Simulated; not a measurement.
Values are calculated unless marked as measured or tabulated.
Xe46+, configuration [He] 2s1.75 2p4 3s0.25 (fractional occupations, a model configuration).

Level of theory: scalar-relativistic Kohn-Sham, r2SCAN, spin-polarised, spherical densities, finite nucleus; open shells are filled with parallel spins first (spin-orbit coupling, left out, can overturn this in heavy ions); meta-GGA in the generalised Kohn-Sham scheme; Fermi nuclear charge, rms radius 4.7859 fm (a radial shooting solver on a logarithmic mesh with Libxc functionals).

Energy parts (Ry):
| part | energy |
|---|---|
| total | -9878.58888 |
| kinetic | 10557.20182 |
| electron-nucleus | -21026.54695 |
| Hartree | 742.79479 |
| exchange-correlation | -152.03855 |

Orbitals (lengths in bohr, moments of r in powers of bohr; <r^-3> diverges for s and p1/2):
orbital  occ.  eigenvalue (Ry)      <r^4>  <1/r>  <r^-3>
1s up       1        -2804.102  2.411e-06  58.18       -
1s down     1        -2801.447  2.401e-06  58.21       -
2s up       1        -638.0937  0.0003472  13.85       -
2s down  0.75        -634.1040  0.0003509  13.80       -
2p up       3        -602.8951  0.0002407  13.17    6686
2p down     1        -597.9685  0.0002443  13.14    6654
3s up    0.25        -266.0614   0.008773  5.777       -
3s down     0        -262.5999   0.008973  5.761       -
3p up       0        -255.1990   0.007923  5.577    1855
3p down     0        -251.8146   0.008138  5.566    1858
4s up       0        -142.0340    0.08889  3.234       -

The highest occupied level is 3s up at -3619.9 eV. The spin density at the nucleus is 4888 e/bohr^3 (1s -135, 2s 3976, 3s 1047). Spin moment in Bohr magnetons: 2.5. Summed over all electrons, <r^2> = 0.09149 bohr^2, which gives a Langevin (diamagnetic) susceptibility term of -0.0725 x 10^-6 cm^3/mol. The electron density at the nucleus is 2.733e+05 e/bohr^3 (large components only). The density falls to 0.001 e/bohr^3 at r = 0.61 bohr.

The calculation behind this took 0.07 s of wall time on one thread (processor not recorded).
